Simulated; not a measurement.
`C=[CH][In]([F])[F]` + `FC(F)(F)C1=CC(C(F)(F)F)=[O+][Al-]([F])([F])[O]1` → `FC(F)(F)C1=CC(C(F)(F)F)=[O+][In-]([F])([F])[O]1` + `C=[CH][Al]([F])[F]`  (redistribution)

Program: an electronic-structure code. Geometries: PBE0-D4/def2-TZVP. ΔE: electronic, gas phase. CCSD(T)/CBS adds triple-zeta CCSD(T) − MP2 to the extrapolated MP2 energy (def2 sets, frozen cores). DFT in def2-TZVPP. def2 core potentials past Kr. For In outer-core shells are correlated without core-valence functions, which leaves a few kJ/mol of doubt a bond. One conformer a species, not always the lowest.

CCSD(T)/CBS gives +1.22 eV.

**Question.** Another level gave +1.36 eV. Which?
A. MP2/def2-TZVPP
B. LDA (SPW92)/def2-TZVPP
C. PBE0/def2-TZVPP
D. HF/def2-TZVPP

**Answer.** C. PBE0 1.36, MP2/def2-TZVPP 1.31, HF/def2-TZVPP 1.26, LDA (SPW92) 1.45 eV.

Largest T1 diagnostic among the species: 0.016.

Leaving LDA and LC-ωPBE aside and taking each functional with its dispersion term where it has one, the values, not all of them listed here, spread over 0.11 eV, from B97M-V to r2SCAN0-D4. LDA lies +0.12 eV from PBE without D4. At CCSD(T), def2-SVP lies −0.12 eV from the extrapolated value and def2-TZVPP +0.06 eV.

CCSD(T)/CBS has its own doubt, a few kJ/mol and more with outer-core shells, so smaller differences from it don't rank the levels.

Wall-clock times of runs on species here (8 to 17 atoms): LC-wPBE/def2-TZVPP single point (3 runs), 1.7 to 4 s each on 4 to 11 threads, plus one NVIDIA H100 GPU for 2 of the runs; PBE0-D4/def2-TZVP vibrational analysis (2 runs), 62 s to 1.9 min each on 2 to 4 threads. The processor was AMD EPYC 7R13 (where recorded). Some hosts were shared with other jobs. The program was a development build.
